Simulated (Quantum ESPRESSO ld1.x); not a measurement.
Results of a calculation; reference values are marked as such.
Isoelectronic series with 20 electrons, all held in the configuration [Ar] 4s2, which need not be the ground one along the series. Level of theory: scalar-relativistic Kohn-Sham, relativistic LDA (MacDonald-Vosko exchange, VWN5 correlation), spin-unpolarised, spherical densities, point nucleus (ld1.x of Quantum ESPRESSO 7.5). Total energies (hartree) and orbital eigenvalues (eV):

ion,E (hartree),4s,3p,3s,2p
Ca,-678.2749,-3.8610,-27.9917,-46.7876,-334.379
Ni8+,-1489.3378,-120.759,-265.540,-306.367,-1073.76
Kr16+,-2636.2921,-354.570,-705.663,-773.101,-2263.55
Ru24+,-4129.6319,-703.809,-1346.06,-1448.29,-3904.94
Te32+,-5984.2731,-1171.80,-2189.84,-2340.61,-6006.65
Nd40+,-8220.050,-1763.86,-3241.90,-3462.91,-8580.83
Er48+,-10862.948,-2487.35,-4508.54,-4832.78,-11642.6
Os56+,-13947.095,-3352.20,-5997.47,-6474.05,-15210.2
Po64+,-17517.974,-4371.85,-7717.87,-8419.27,-19305.0
U72+,-21637.901,-5564.82,-9680.50,-10714.1,-23951.4
Fm80+,-26396.028,-6957.69,-11897.8,-13425.1,-29177.6

Run times: 11 timed runs behind this took 1.1 to 1.7 s of wall time each (median 1.4 s), on one thread (processor not recorded).
